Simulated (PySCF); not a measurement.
**At⁸⁰⁺: fine-structure interval**

At⁸⁰⁺ [He] 2s2 2p1 [2p1/2^1, M_J = 1/2] → At⁸⁰⁺ [He] 2s2 2p1 [2p3/2^1, M_J = 3/2], as a difference of total energies. All numbers are calculated (PySCF 2.14, the two-component X2C-1e Hamiltonian, in an uncontracted even-tempered set (16 s from 74 bohr⁻², ratio 2.4; 13 p from 97 bohr⁻², ratio 2.4; 5 d from 310 bohr⁻², ratio 2.6; 4 f from 460 bohr⁻², ratio 2.6)). Correlated levels: nothing frozen; the 22 highest virtual spinors dropped. "Screened" scales the spin-orbit matrix elements by Boettger's factors to mimic the two-electron term; Breit and QED terms are absent.

```csv
method,fine-structure interval (cm⁻¹)
GHF (screened spin-orbit),22652000
GMP2 (screened spin-orbit),22628000
GHF (bare spin-orbit),23293000
```
